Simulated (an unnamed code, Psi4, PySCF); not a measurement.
cyclobutene (C₄H₆), singlet, geometry from GFN2-xTB. Base run: CAMB3LYP/6-31G** in PySCF.

PySCF was given this input:
```python
from pyscf import gto, scf, dft

mol = gto.Mole()
mol.atom = '''
    C     0.00522404   -0.65803470    0.81160491
    C     0.00258559    0.67078963    0.80110802
    C    -0.00181609   -0.78077129   -0.68679068
    C    -0.00489486    0.76981077   -0.69903932
    H     0.01043100   -1.40624811    1.58354624
    H     0.00479724    1.43111936    1.56113280
    H    -0.89062366   -1.24422161   -1.11243761
    H     0.88461218   -1.24076490   -1.12106160
    H     0.87971347    1.22640274   -1.14055069
    H    -0.89552237    1.22294603   -1.13192670
'''
mol.basis = '6-31g**'
mol.verbose = 3
mol.build()

mf = dft.RKS(mol)
mf.xc = 'camb3lyp'
mf.kernel()
```

The same geometry, method and basis name were run in the unnamed code and Psi4 and PySCF, at each program's defaults and at the settings that a row names. The base is PySCF at its defaults. Differences at the defaults can come from grids, fitting, cores and function types together.

```
code and settings                                                                             ΔE vs base (µEh)  basis functions      E (Eh)  SCF cycles  dipole (D)
--------------------------------------------------------------------------------------------  ----------------  ---------------  ----------  ----------  ----------
PySCF, defaults (exact integrals, its default grid, spherical functions)                                   0.0               86  -155.87825           8        0.11
Psi4, defaults (density fitting with its default set, its default grid, Cartesian functions)             -3281               90  -155.88153           7        0.11
unnamed code, defaults (factorised integrals, its default grid, Cartesian functions)                           -3218               90  -155.88146           -           -
PySCF, density fitting with def2-universal-jkfit                                                         -59.4               86  -155.87831           8        0.11
PySCF, fine grid                                                                                           0.9               86  -155.87825           8        0.11
Psi4, exact integrals, spherical functions, fine grid                                                      0.9               86  -155.87825          10        0.11
unnamed code, high accuracy, Cartesian functions as the basis file defines them                                -3218               90  -155.88146           -           -
```
